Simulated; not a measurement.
C3H8BIn (`C=C[B](C)[InH2]`). Charge 0, multiplicity 1. In takes the def2 core potential. The structure was optimised at the PBE0-D4/def2-TZVP level. It is one conformer, not always the lowest.

```xyz
13

C    -1.045    1.252    1.472
C     0.148    0.963    0.942
B     0.367   -0.089   -0.173
C     1.799   -0.675   -0.403
In   -1.387   -0.811   -1.415
H    -1.169    1.939    2.304
H    -1.957    0.785    1.105
H     1.014    1.464    1.380
H     2.015   -1.008   -1.421
H     2.605   -0.017   -0.062
H     1.853   -1.580    0.223
H    -2.544   -2.017   -0.932
H    -1.698   -0.207   -3.018
```

(1) What is the dipole moment at B3LYP/def2-TZVPP? (Estimate.)

(2) And with PBE, r2SCAN, ωB97M-V? (Estimate.)

(3) Give the Mulliken charges with B3LYP, PBE, r2SCAN in def2-TZVPP. (Estimate.)

Results:

(1) The calculation gave: 2.20 D, with components (1.27, 0.80, 1.61) D in this frame, pointing from negative to positive charge.

(2) The calculation gave: PBE 2.17 D, r2SCAN 2.18 D, ωB97M-V 2.14 D.

(3) Computed: 
| atom | B3LYP | PBE | r2SCAN |
| --- | --- | --- | --- |
| C1 | -0.15 | -0.13 | -0.09 |
| C2 | -0.15 | -0.12 | -0.16 |
| B3 | 0.09 | 0.05 | 0.11 |
| C4 | -0.32 | -0.33 | -0.24 |
| In5 | 0.28 | 0.26 | 0.29 |
| H6 | 0.12 | 0.10 | 0.08 |
| H7 | 0.09 | 0.08 | 0.06 |
| H8 | 0.09 | 0.08 | 0.07 |
| H9 | 0.10 | 0.10 | 0.06 |
| H10 | 0.09 | 0.09 | 0.06 |
| H11 | 0.10 | 0.11 | 0.08 |
| H12 | -0.17 | -0.15 | -0.16 |
| H13 | -0.17 | -0.15 | -0.16 |

B3LYP here is the variant with VWN-RPA as its local correlation; programs differ in this.

Wall times of runs on this molecule (13 atoms): PBE0-D4/def2-TZVPP single point, 1.4 s; B97M-V/def2-TZVPP single point, 3.5 s; wB97M-V/def2-TZVPP single point, 5.5 s; PBE0-D4/def2-TZVP relaxation, 50 s; PBE0-D4/def2-TZVP vibrational analysis, 91 s. They ran on 4 threads of AMD EPYC 9R45. The hosts were shared, so the times are rough. The program was a development build.
